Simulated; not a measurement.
Values are calculated unless marked as measured or tabulated.
Task: The polonium ion Po5+ is in [Xe] 4f14 5d10 6s1. Code: a radial shooting solver on a logarithmic mesh with Libxc functionals. Model: Dirac Kohn-Sham, BLYP, spin-unpolarised, spherical densities, finite nucleus; Fermi nuclear charge, rms radius of each element as measured or else 0.836 A^(1/3) + 0.57 fm. Sub-shells are occupied by j as written (lower j first in brackets). One electron is removed from 6s1/2, 5d3/2, 5p3/2, 5d5/2 in turn, with full relaxation. Which removal costs least, and what does each cost?

Result: 6s1/2 71.727 eV; 5d5/2 94.219 eV; 5d3/2 97.993 eV; 5p3/2 163.45 eV. The 6s1/2 electron leaves first.

Time and hardware: 5 timed runs behind this took 0.12 to 0.13 s of wall time each (median 0.13 s), on one thread (processor not recorded).
